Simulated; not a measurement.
Results of a calculation; reference values are marked as such.
C+, 5 electrons, occupied as [He] 2s2 2p1. Level of theory: non-relativistic Kohn-Sham, MS2 meta-GGA, spin-polarised, spherical densities, point nucleus; open shells are filled with parallel spins first; meta-GGA in the generalised Kohn-Sham scheme (a radial shooting solver on a logarithmic mesh with Libxc functionals).

Unscreened Slater integrals over Kohn-Sham orbitals (hartree). They are taken over the spin-up orbitals.

integral,value
"F0(2p,2p)",0.61432
"F2(2p,2p)",0.28376
"F0(2p,2s)",0.61837
"G1(2p,2s)",0.38363
"F0(2p,1s)",0.86753
"G1(2p,1s)",0.087906
"F0(2s,2s)",0.62615
"F0(2s,1s)",0.87838
"G0(2s,1s)",0.064496
"F0(1s,1s)",3.4960

Derived for the open shells (J is the average intra-shell exchange parameter used in DFT+U). 2p: J = F2/5 = 0.05675 hartree.

Cost: the calculation behind this took 0.08 s of wall time on one thread (processor not recorded).
